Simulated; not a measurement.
The numbers below are computed, except where a source is named.
Question: Ionisation of the mendelevium ion Md2+, [Rn] 5f13, to Md3+, [Rn] 5f12, under several functionals. Scalar-relativistic Kohn-Sham, spin-polarised, spherical densities, finite nucleus; open shells are filled with parallel spins first (spin-orbit coupling, left out, can overturn this in heavy ions); a radial shooting solver on a logarithmic mesh with Libxc functionals. Known Delta-SCF values: Wu-Cohen GGA 27.540 eV; RPBE 27.441 eV. What does exchange-only LDA give, and what is its highest occupied eigenvalue?

Answer: 26.061 eV by Delta-SCF; the 5f eigenvalue is -18.674 eV. NIST: 24.3 eV (semi-empirical).

Run times: 20 timed runs behind this took 0.3 to 0.34 s of wall time each (median 0.34 s), on one thread (processor not recorded).
